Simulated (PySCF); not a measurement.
What each rung costs, and what it gives

Saddle point of CH6ClNSi, closed shell (CH₆ClNSi ([CH3][NH][SiH2][Cl]) → CH₅N ([CH3][NH2]) + SiHCl ([SiH][Cl]) (still joined by a long Si–N bond); bonds formed: N2–H4; bonds broken: Si1–H4; bonds weakened to dative contacts: Si1–N2), PBE0-D4/def2-TZVP structure:

| atom | x (Å) | y (Å) | z (Å) |
| --- | --- | --- | --- |
| Si1 | -0.9024 | 1.3214 | 0.0807 |
| N2 | 0.1254 | -0.0509 | -0.6062 |
| C3 | 0.4092 | -1.2018 | 0.2326 |
| H4 | -1.2572 | -0.0491 | -0.6975 |
| H5 | -0.5653 | 2.3797 | -0.9200 |
| Cl6 | -0.0262 | 2.0018 | 1.8526 |
| H7 | 0.8147 | 0.0968 | -1.3370 |
| H8 | 1.2754 | -1.0255 | 0.8752 |
| H9 | -0.4538 | -1.3732 | 0.8854 |
| H10 | 0.5803 | -2.0993 | -0.3658 |

Barriers are electronic and count from the start structure reached by relaxing down the imaginary mode.

Computed with PySCF 2.14 with density fitting (its default auxiliary sets; JK sets also for MP2 and CCSD(T)) (basis: as named in each row); correlated methods freeze the cores. B3LYP uses VWN-RPA correlation. Extrapolation: Hartree–Fock as exp(−7.88 √X), correlation as X^−2.97.

Times are rough, for one single point on 4 threads of a shared host (Intel Xeon).

The estimate by CCSD(T) at an estimated basis limit (MP2 extrapolated from triple and quadruple zeta, plus CCSD(T) − MP2 in triple zeta) is 71.64 kcal/mol.

```
   method       basis  time (s)  barrier (kcal/mol)  method less estimate
       HF      STO-3G         2              106.46                 34.82
 B3LYP-D4       6-31G         8               59.25                -12.39
   PBE-D4    def2-SVP        12               59.76                -11.88
  PBE0-D4    def2-SVP        12               67.16                 -4.48
      MP2  def2-QZVPP        12               72.16                  0.52
    SPW92  def2-TZVPP        16               57.70                -13.94
   PBE-D4  def2-TZVPP        24               61.11                -10.53
  PBE0-D4  def2-TZVPP        24               68.26                 -3.38
 B3LYP-D4  def2-TZVPP        25               69.92                 -1.72
 BHLYP-D4  def2-TZVPP        25               78.32                  6.67
r2SCAN-D4  def2-TZVPP        45               66.98                 -4.66
  CCSD(T)    def2-SVP       130               72.41                  0.77
  wB97M-V  def2-TZVPP       520               71.71                  0.07
  CCSD(T)  def2-TZVPP       880               72.11                  0.47
```

All methods are single points on the PBE0-D4 structures.

No T1 diagnostic of these runs exceeds 0.013. The restricted Hartree–Fock reference is unstable towards an unrestricted one at one or more of these structures.

Losses and insertions of silylenes and their heavier kin drive the gas-phase chemistry of silicon and germanium vapour deposition.

Labels in which every atom is bracketed show which atoms are joined, not bond orders.
